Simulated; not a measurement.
# A barrier at the coupled-cluster level

Start structure (C2H11NSi, singlet), relaxed at PBE0-D4/def2-TZVP:

| atom | x (Å) | y (Å) | z (Å) |
| --- | --- | --- | --- |
| Si1 | -1.0945 | 0.3266 | 0.1289 |
| N2 | 0.2128 | -0.6044 | -0.4955 |
| C3 | 0.6136 | -0.5620 | -1.8858 |
| H4 | -0.8774 | 1.7279 | -0.3287 |
| H5 | -2.4405 | -0.0827 | -0.3869 |
| C6 | -1.1004 | 0.1893 | 1.9884 |
| H7 | 2.3807 | 0.6376 | 0.2939 |
| H8 | 3.0384 | 0.9750 | 0.4163 |
| H9 | 0.3937 | -1.4953 | -0.0589 |
| H10 | 0.0173 | -1.2125 | -2.5394 |
| H11 | 0.5130 | 0.4598 | -2.2611 |
| H12 | 1.6653 | -0.8419 | -1.9981 |
| H13 | -1.2437 | -0.8471 | 2.3055 |
| H14 | -0.1604 | 0.5512 | 2.4103 |
| H15 | -1.9178 | 0.7786 | 2.4112 |

The step: C₂H₉NSi (CN[SiH2]C) + H₂ → CH₆Si ([CH3][SiH3]) + CH₅N ([CH3][NH2]); bonds formed: Si1–H8, N2–H7; bonds broken: Si1–N2, H7–H8. Basis: def2-TZVPP and def2-QZVPP; cores frozen in the correlated methods. Extrapolation: Hartree–Fock as exp(−7.88 √X), correlation as X^−2.97. Energies below are by CCSD(T) at an estimated basis limit (MP2 extrapolated from triple and quadruple zeta, plus CCSD(T) − MP2 in triple zeta).

Task: What are the electronic barrier and the energy of the step, from the start structure to the end structure? (Judge from chemistry; the value comes from the calculation.)

Result: By the calculation: Barrier 2.061 eV; step energy 0.219 eV (uphill); reverse barrier, their difference, 1.842 eV. Barrier and step energy count from the start structure, the reverse barrier from the end structure.

The saddle point: One imaginary mode of 1283i cm⁻¹.
```tsv
pair	start (Å)	saddle (Å)	end (Å)
Si1–H8	4.19	1.93	1.49
N2–H7	2.62	1.19	1.01
Si1–N2	1.72	1.87	3.21
H7–H8	0.75	1.17	3.20
```

Zero-point energy (harmonic, PBE0-D4): ZPE is 3.270 eV at the start and 3.332 eV at the saddle, so the barrier goes from 2.061 to 2.123 eV.

No T1 diagnostic of these runs exceeds 0.011.

Labels in which every atom is bracketed show which atoms are joined, not bond orders.

For scale, one of the runs: CCSD(T)/def2-TZVPP, 289 basis functions, launched by `dft run in.yaml --threads 8 --pin off --events-out ev --progress --plain --max-ram 19148MiB`. The run took 27 s on 8 CPU threads of an Intel Xeon 6975P-C (shared host), with 9.8 GiB of host memory at its peak.
